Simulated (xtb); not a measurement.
Al$_{2}$Cl$_{2}$F$_{4}$, singlet, at a GFN2-xTB geometry (such geometries of metal compounds can be far from the true shape).

Here is a job for xtb.
```
$ xtb mol.xyz --gfn 2 --vomega --json

# file mol.xyz
8

Al     1.45964656    -0.00886966     0.00954025
Al    -1.45964656     0.00886966    -0.00954025
Cl     0.00973733     1.60173173    -0.00065421
F      2.23181311    -0.01297337     1.45524415
F      2.25063673    -0.01426459    -1.42594686
Cl    -0.00973733    -1.60173173     0.00065421
F     -2.25063673     0.01426459     1.42594686
F     -2.23181311     0.01297337    -1.45524415
```

Question: Predict the vertical electron affinity (with the method's empirical shift) from GFN2-xTB run with xtb.

Answer: -3.01 eV

Question: What vertical ionisation energy (with the method's empirical shift) does GFN2-xTB give?

Answer: 11.60 eV
